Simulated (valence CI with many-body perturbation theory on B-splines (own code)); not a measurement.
## Run record, Cf33+

Computed by configuration interaction combined with many-body perturbation theory (CI+MBPT): five valence electrons over a frozen Dirac-Fock core [Kr] 4d10 4f14, radial functions for each j: 9 s, 9 p, 8 d, 6 f, 3 g, 1 h, with the one-electron correlation potential Σ1 (screened to all orders), the two-electron term Σ2, the three-electron term Σ3, Breit, model QED; selected single and double excitations, second order for the rest (own B-spline code, finite nucleus).

Command, and the settings that its task file holds:

```sh
python run_cv.py task.json out
```

```
atom Cf  Z=98  mass_number=251  rms_radius_fm=5.8435
core [Kr] 4d10 4f14
valence 5s2 5p3
avg = 1
basis = M
breit = 1
cap = 40000
capref = 1200
cscale = 1
de = 0.0
dress = 1
eps = 2e-08
h = 0.27
hh = 1
l2 = 3
lcore = 6
maxit = 60
n2 = 5
natural = 1
nlev = 45
nno = [5, 5, 5, 4, 2, 1]
nroot = 26
nsp = [4, 4, 3, 2, 1, 0]
pt2 = 1
qed = 1
rpa = 1
s1 = 1
s2 = 1
s3 = 1
screen = 1
tol = 2e-05
```

It took 3.5 min on 1 thread of Intel(R) Xeon(R) Platinum 8375C CPU @ 2.90GHz (Ice Lake) (shared host).

Log. The first blocks belong to the next ion, which gives the ionisation energy. Fields: 2J, parity (1 odd), roots, reference size, generating configurations, candidates as configurations/state functions, variational space P, stored matrix elements, Davidson steps; e2 is the range of second-order energies in hartree. The first line gives the box (bohr), its intervals, the orbitals and the steps of their self-consistent field. Window is the range of levels sought, series limit the energy at which the first omitted orbital would enter, core excitation an estimate of the first excitation out of the core, left out the lowest levels not solved, and shifts from estimates the range by which levels moved from their first estimate, all in cm⁻¹.

```
rmax 5.5 intervals 59 orbitals 63 references ['5s2 5p3', '5s 5p4', '5s2 5p2 5d', '5p5', '5s 5p3 5d'] scf 4 t 2.1
2J=0 par=0 roots 2 ref 16 generators 5 cand 7452/11763 P 1747/2454 nnz 0 it 5
2J=0 par=0 roots 2 ref 16 generators 9 cand 9535/16603 P 2360/3430 nnz 1.3e+06 it 5
   second order: generators 20 cand 17561/32796 e2 -0.00003 -0.00002
reference levels 595, estimated 37, window 1782009 1/cm; series limit 5256609, core excitation 2227511
2J=3 par=1 roots 4 ref 47 generators 11 cand 23035/197927 P 1929/7997 nnz 6.5e+06 it 5
2J=3 par=1 roots 4 ref 47 generators 22 cand 37403/460930 P 6096/33489 nnz 8.3e+07 it 6
   second order: generators 41 cand 43126/587257 e2 -0.00030 -0.00006
2J=5 par=1 roots 2 ref 44 generators 6 cand 19782/170292 P 1664/7999 nnz 6.6e+06 it 5
2J=5 par=1 roots 2 ref 44 generators 20 cand 42871/643738 P 5028/30960 nnz 7.3e+07 it 5
   second order: generators 32 cand 51238/845917 e2 -0.00027 -0.00014
2J=1 par=1 roots 2 ref 30 generators 6 cand 18169/93958 P 2101/7997 nnz 6.5e+06 it 5
2J=1 par=1 roots 2 ref 30 generators 14 cand 29449/194603 P 5224/21176 nnz 3.5e+07 it 5
   second order: generators 27 cand 39406/304479 e2 -0.00018 -0.00008
2J=3 par=0 roots 4 ref 93 generators 8 cand 19494/180335 P 1781/7999 nnz 6.6e+06 it 7
2J=3 par=0 roots 4 ref 93 generators 23 cand 37464/422518 P 6170/35800 nnz 9.8e+07 it 7
   second order: generators 38 cand 51018/742859 e2 -0.00021 -0.00008
2J=5 par=0 roots 4 ref 103 generators 7 cand 18987/219164 P 1658/7997 nnz 6.3e+06 it 10
2J=5 par=0 roots 4 ref 103 generators 22 cand 39675/558593 P 6116/39984 nnz 1.2e+08 it 10
   second order: generators 38 cand 54742/1065318 e2 -0.00031 -0.00015
2J=1 par=0 roots 3 ref 56 generators 8 cand 21672/120863 P 2179/7999 nnz 6.5e+06 it 6
2J=1 par=0 roots 3 ref 56 generators 19 cand 30331/198845 P 5820/23364 nnz 4.1e+07 it 5
   second order: generators 32 cand 51501/441972 e2 -0.00013 -0.00009
2J=7 par=0 roots 2 ref 83 generators 3 cand 12645/185862 P 1349/8000 nnz 7.4e+06 it 5
2J=7 par=0 roots 2 ref 83 generators 16 cand 40864/592890 P 4744/38161 nnz 1.3e+08 it 5
   second order: generators 32 cand 52292/986708 e2 -0.00022 -0.00022
left out: unestimated 2571527, estimated 1997874, shifts from estimates -254 to 460
operators 8.6
```

The Davidson iterations converged.

The last digits are not significant, and no measured levels were compared; by estimate large intervals hold to a few tenths of a per cent, small ones and those within an open d or f shell to about a per cent. The list stops below the first excitations out of the core.

| Item | Value |
| --- | --- |
| Valence energy | -241.0785 hartree |
| Ionisation energy | 1115.7 eV (NIST: 1120 ± 60 eV (theoretical)) |
| Reference configurations for the orbitals | 5s2 5p3, 5s 5p4, 5s2 5p2 5d, 5p5, 5s 5p3 5d |
| Radial orbitals | 63 |
| Box radius | 5.543 bohr |
| Largest variational space | 39984 |
| Lowest levels | (5s^2 5p1/2^2 5p3/2) J=3/2 0.00, (5s^2 5p1/2 5p3/2^2) J=3/2 102.14, (5s^2 5p1/2 5p3/2^2) J=5/2 105.81, (5s^2 5p1/2 5p3/2^2) J=1/2 110.57, (5s^2 5p1/2^2 5d3/2) J=3/2 123.25, (5s^2 5p1/2^2 5d5/2) J=5/2 146.62, (5s 5p1/2^2 5p3/2^2) J=5/2 182.26, (5s 5p1/2^2 5p3/2^2) J=1/2 192.34, (5s 5p1/2^2 5p3/2^2) J=3/2 193.29, (5s^2 5p3/2^3) J=3/2 213.44 eV |

Levels are named by their leading jj configuration (3d3/2^4 stands for four electrons in 3d with j = 3/2), which in mixed levels can hold well under half, so a name can repeat and another be missing.
